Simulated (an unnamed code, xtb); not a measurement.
One start, two levels: GeCl2(OH)2, start shape: seesaw, trans Cl/Cl.

```xyz
7

Ge     0.4939    -0.3008     0.0645
Cl     1.1693     1.1310     1.5716
Cl    -0.1816    -1.7326    -1.4426
O      0.3972     1.0465    -1.1722
H      0.6472     1.9239    -0.8429
O     -0.9640    -0.7012     1.0982
H     -1.5619    -1.3667     0.7235
```
Charge 0, spin multiplicity 1.

With GFN2-xTB (xtb 6.7.1) the first stationary point (minimum) lies 130.0 kJ/mol below the start; the intended bonds are there, in a shape that is tetrahedral; point group C2.

Question: What does PBE0/def2-TZVP, restricted in the unnamed code give from the same start?

Answer: The same connectivity: the first stationary point (minimum) lies 205.3 kJ/mol below the start; the intended bonds are there, in a shape that is tetrahedral; point group C2.
Bond lengths (Å): Ge1–Cl2 2.134, Ge1–Cl3 2.134, Ge1–O4 1.742, Ge1–O6 1.742, O4–H5 0.961, O6–H7 0.961; angles (°): Cl2–Ge1–Cl3 107.6, Cl2–Ge1–O4 109.7, Cl2–Ge1–O6 112.3, Cl3–Ge1–O4 112.3, Cl3–Ge1–O6 109.7, O4–Ge1–O6 105.4, Ge1–O4–H5 112.7, Ge1–O6–H7 112.7.  Bonds are judged by distance (1.2 times the sum of covalent radii, 1.32 for bridging hydrogen, 1.5 where pieces are held stiffly; atoms across a flat four-ring of two O, N, S or halogen bridges, and doubly bridged s-block atoms, are not joined).
